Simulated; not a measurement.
`CC(O)[O][AlH2]` + `F[SiH2]C[SiH3]` → `F[SiH2][CH2][AlH2]` + `CC(O)O[SiH3]`  (redistribution)

Isolated molecules relaxed with PBE0-D4/def2-TZVP; ΔE leaves out vibrations. CCSD(T)/CBS adds triple-zeta CCSD(T) − MP2 to the extrapolated MP2 energy (def2 sets, frozen cores). DFT in def2-TZVPP. One conformer a species, not always the lowest.

(1) Is it downhill or uphill in electronic energy at CCSD(T)/CBS, and by how much? (An estimate is asked.)

(2) What do these levels give: PBE0-D4, ωB97X-V, B2PLYP, PBE, r2SCAN, PBE0, HF/def2-TZVPP, SCS-MP2/def2-TZVPP, CCSD(T)/def2-TZVPP, SCS-MP2/def2-QZVPP, HF/CBS(def2), CCSD/CBS(def2)? (Best estimate.)

Largest T1 diagnostic among the species: 0.012.

## Answers

(1) The program gave: Uphill: ΔE = +46.9 kJ/mol.

(2) Computed: PBE0-D4 47.9, ωB97X-V 48.4, B2PLYP 48.2, PBE 49.0, r2SCAN 49.1, PBE0 47.1, HF/def2-TZVPP 41.6, SCS-MP2/def2-TZVPP 47.5, CCSD(T)/def2-TZVPP 48.3, SCS-MP2/def2-QZVPP 46.6, HF/CBS(def2) 40.8, CCSD/CBS(def2) 46.2 kJ/mol.

In def2-TZVPP, CCSD(T) changes the Hartree–Fock value by +6.7 kJ/mol (the triples alone add +0.7 kJ/mol) and MP2 changes it by +6.9 kJ/mol.

Wall-clock times of runs on species here (10 to 13 atoms): PBE0-D4/def2-TZVPP single point (4 runs), 2.2 to 4.3 s each; PBE0-D4/def2-TZVP vibrational analysis (2 runs), 2.9 to 3.6 min each. They ran on 2 to 4 threads of various AMD EPYC and Arm Neoverse processors. The hosts were shared with other jobs. The program was a development build.
